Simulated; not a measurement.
The numbers below are computed, except where a source is named.
Rf10+, configuration [Rn] 5f8 (the NIST ground configuration).

Code: a radial shooting solver on a logarithmic mesh with Libxc functionals. Model: Dirac Kohn-Sham, PBEsol, spin-unpolarised, spherical densities, point nucleus; open shells fill j = l - 1/2 first.

Energy parts (eV):
| part | energy |
|---|---|
| total | -1054213.47 |
| kinetic | 1415013.58 |
| electron-nucleus | -2820848.54 |
| Hartree | 367682.77 |
| exchange-correlation | -16061.28 |

Orbitals (lengths in bohr, moments of r in powers of bohr; <r^-3> diverges for s and p1/2):
| orbital | occ. | eigenvalue (eV) | <r^-3> |
|---|---|---|---|
| 1s1/2 | 2 | -157916.6 | - |
| 2s1/2 | 2 | -31127.93 | - |
| 2p1/2 | 2 | -30106.74 | - |
| 2p3/2 | 4 | -22900.77 | 55670 |
| 3s1/2 | 2 | -8288.445 | - |
| 3p1/2 | 2 | -7830.467 | - |
| 3p3/2 | 4 | -6117.248 | 14590 |
| 3d3/2 | 4 | -5440.575 | 2629 |
| 3d5/2 | 6 | -5123.371 | 1863 |
| 4s1/2 | 2 | -2391.410 | - |
| 4p1/2 | 2 | -2179.294 | - |
| 4p3/2 | 4 | -1705.406 | 4123 |
| 4d3/2 | 4 | -1384.289 | 716.2 |
| 4d5/2 | 6 | -1302.536 | 491.1 |
| 4f5/2 | 6 | -879.7781 | 129.9 |
| 4f7/2 | 8 | -856.5098 | 119.3 |
| 5s1/2 | 2 | -703.4641 | - |
| 5p1/2 | 2 | -613.8900 | - |
| 5p3/2 | 4 | -484.5042 | 1125 |
| 5d3/2 | 4 | -355.7404 | 173.6 |
| 5d5/2 | 6 | -336.3053 | 117.3 |
| 5f5/2 | 6 | -187.0631 | 22.11 |
| 5f7/2 | 2 | -183.2242 | 20.09 |
| 6s1/2 | 2 | -234.4411 | - |
| 6p1/2 | 2 | -202.6025 | - |
| 6p3/2 | 4 | -172.2667 | 264.2 |

The highest occupied level is 6p3/2 at -172.27 eV. Summed over all electrons, <r^2> = 30.12 bohr^2, which gives a Langevin (diamagnetic) susceptibility term of -23.9 x 10^-6 cm^3/mol.

Time and hardware: the calculation behind this needed 0.24 s of wall time on one thread (processor not recorded).
